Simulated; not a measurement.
System: N-dimethoxyboranyl-N-methylmethanamine, C4H12BNO2, charge 0, multiplicity 1. SMILES: COB(OC)N(C)C
Geometry from a B3LYP-D3(BJ)/def2-TZVP optimisation:
```xyz
20

C      1.9816    -1.7798     0.5159
O      0.6334    -1.3562     0.6316
B      0.1889    -0.2290    -0.0219
O      1.0610     0.3669    -0.9089
C      1.0989     1.7419    -1.2318
N     -1.1255     0.2246     0.2675
C     -1.9152     1.0788    -0.5942
C     -1.8846    -0.3184     1.3789
H      2.6774    -0.9791     0.7774
H      2.1212    -2.6142     1.2026
H      2.2063    -2.1111    -0.5003
H      2.1450     2.0500    -1.2760
H      0.6464     1.9272    -2.2095
H      0.5856     2.3507    -0.4839
H     -1.3803     1.3200    -1.5079
H     -2.8446     0.5729    -0.8827
H     -2.1949     2.0164    -0.0979
H     -2.7202    -0.9371     1.0284
H     -1.2428    -0.9323     2.0041
H     -2.3047     0.4896     1.9890
```
Charge 0, spin multiplicity 1.

Quantity: vertical ionisation energy (to the doublet state of charge +1; each state is the SCF solution reached for its spin), in eV. Valence correlation only, unless marked. UHF or UKS for open shells. No spin-orbit coupling. No relativistic terms. 

| level | program | vertical ionisation energy (eV) |
|---|---|---|
| HF/aug-cc-pVDZ | unnamed code | 7.32 |
| SVWN5/def2-TZVPD | unnamed code | 8.18 |
| PBE/def2-TZVPD | unnamed code | 8.00 |
| B3LYP/def2-TZVPD | unnamed code | 8.28 |
| PBE0/def2-TZVPD | unnamed code | 8.25 |
| BHLYP/def2-TZVPD | unnamed code | 8.29 |
| CAM-B3LYP/def2-TZVPD | unnamed code | 8.41 |
| wB97M-V/def2-TZVPD | unnamed code | 8.45 |
| wB97X-V/def2-TZVPD | unnamed code | 8.44 |
| B2PLYP/def2-TZVPD | unnamed code | 8.37 |
| MP2/aug-cc-pVDZ | unnamed code | 8.62 |
| RI-MP2/aug-cc-pVTZ | unnamed code | 8.79 |
| CCSD/aug-cc-pVDZ | unnamed code | 8.35 |
| CCSD(T)/aug-cc-pVDZ | unnamed code | 8.37 |
